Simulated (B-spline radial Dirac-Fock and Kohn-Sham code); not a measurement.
Pa⁵⁺: input and output of one calculation

ΔSCF core binding energies without Breit or QED terms, calculated with a B-spline atomic structure program. Keys: rel is the Hamiltonian (dirac, or spin-free x2c and nr, where L3 and M5 stand for the whole 2p and 3d shells), method is hf or an exchange,correlation pair (spin-unpolarised, also for the hole states), nuc the nuclear model, radius_factor scales its radius, rmax is the box in bohr, h the logarithmic mesh step, order the B-spline order, points the quadrature points per cell, c_factor scales the speed of light, and damp, ndamp, maxit and tol steer the iteration. The run stops when the commutator error falls below 10·tol·max(1, Z/10), or the numerical noise floor, and the energy has settled to about 1e-8 Ha; the virial ratio is −V/T.

Input (task.json):

```json
{"items": [{"Z": 91, "q": 5, "cfg": [[1, 0, 2], [2, 0, 2], [2, 1, 6], [3, 0, 2], [3, 1, 6], [3, 2, 10], [4, 0, 2], [4, 1, 6], [4, 2, 10], [4, 3, 14], [5, 0, 2], [5, 1, 6], [5, 2, 10], [6, 0, 2], [6, 1, 6]], "A": 231, "rrms": 5.6995, "do": "settings", "holes": ["K", "L3", "M5"],
  "settings": [{"rel": "dirac", "method": "hf", "nuc": "fermi", "radius_factor": 1.0, "rmax": 45.0, "h": 0.3, "order": 8, "points": 4, "c_factor": 1.0, "maxit": 67, "damp": 0.5, "ndamp": 3, "tol": 1e-08}]}]}
```

Command: `python xray2_run.py task.json out`

Ground-state iterations:

```
iter   energy (Ha)        error
   1   -27263.53554470  3.46e+00
   2   -27269.96845933  2.30e-01
   3   -27270.37403777  7.89e-02
   4   -27270.41908600  2.80e-02
   5   -27270.42650883  7.87e-03
   6   -27270.42690870  1.38e-03
   7   -27270.42692790  2.63e-04
   8   -27270.42692841  2.79e-05
   9   -27270.42692842  7.36e-07
```

The ground state converged in 9 iterations, with total energy -27270.42693 Ha, virial ratio 1.82277 and highest orbital energy -73.02 eV. ΔSCF binding energies: K (1s) 113365.4 eV, L3 (2p3/2) 16851.0 eV, M5 (3d5/2) 3513.6 eV.

One setting is outside the advised range (too few quadrature points), but here it does no visible harm: the result matches the run with default settings.
